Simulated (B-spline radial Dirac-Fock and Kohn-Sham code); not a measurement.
The N5-O23O23 Auger spectrum of Hs⁴⁺

System: Hs⁴⁺ in the configuration [Rn] 5f14 6d4 (predicted ground configuration).

The run's input, task.json:

```json
{"items": [{
  "Z": 108,
  "q": 4,
  "cfg": [[1, 0, 2], [2, 0, 2], [2, 1, 6], [3, 0, 2], [3, 1, 6], [3, 2, 10], [4, 0, 2], [4, 1, 6], [4, 2, 10], [4, 3, 14], [5, 0, 2], [5, 1, 6], [5, 2, 10], [5, 3, 14], [6, 0, 2], [6, 1, 6], [6, 2, 4]],
  "A": 269,
  "rrms": 5.9666,
  "do": ["binding", "quiet", "double"]
}]}
```

Command: `python xray_run.py task.json out`

Model: Dirac-Fock energy differences between relaxed states, corrected for Breit and QED terms. Program: a radial finite-basis atomic code. The two-hole levels come from diagonalising the Coulomb interaction among the jj configurations; intensities are independent-particle Coulomb rates. Kinetic energies are from the vacuum level. Correlation and solid-state effects are left out. Open outer shells are spectators and are not coupled to the holes.

```tsv
kinetic energy (eV)	J	leading jj holes (weight)	leading LS term (weight)
140.3	0	O2O2 (1.00)	³P0 (0.65)
305.2	2	O2O3 (1.00)	¹D2 (0.68)
308.7	1	O2O3 (1.00)	³P1 (1.00)
463.4	0	O3O3 (1.00)	¹S0 (0.65)
470.5	2	O3O3 (1.00)	³P2 (0.68)
```

The intensity is shared as follows: 305.2 eV 66.5 %, 470.5 eV 17.1 %, 140.3 eV 10.5 %, 308.7 eV 3.4 %, 463.4 eV 2.5 %.

The strongest line, by its leading LS label ¹D2, lies at 305.2 eV. The mean weight of the leading component is 1.00 in jj and 0.73 in LS coupling, so jj labels describe these levels better.

Values without a named source are computed, but for edge energies of neutral atoms, which are taken from tables.
